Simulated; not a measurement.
The input:
Input:
```yaml
crystal:
  periodic: [false, false, false]
  atoms:
    - {symbol: C, position_ang: [-1.15412904, -0.13368505, -0.00475851]}
    - {symbol: O, position_ang: [-0.72670803, -1.11946687, 0.60148897]}
    - {symbol: O, position_ang: [0.00963198, 0.80173294, -0.46742437]}
    - {symbol: C, position_ang: [1.28691312, 0.41218812, -0.14832584]}
    - {symbol: H, position_ang: [1.79443639, 1.15884469, 0.49102832]}
    - {symbol: H, position_ang: [1.24026991, -0.54555805, 0.40753573]}
    - {symbol: H, position_ang: [1.90519756, 0.25756633, -1.05257476]}
basis:
  gaussian:
    orbitals: 6-31G
hamiltonian:
  xc: hf
total_charge: -1
magnetization: {spin_polarized: false}
correlation: {active_space: {window: {electrons: 6, orbitals: 4}}}
```

Task: What does this run give for the number of basis functions, total energy?

Result: 
```
Quantity                          Value
-------------------------  ------------
number of basis functions            42
total energy               -227.0624 Eh
```

The energy is that of CASSCF(6,4). 6-31G has no diffuse functions, which anions need for a good description.
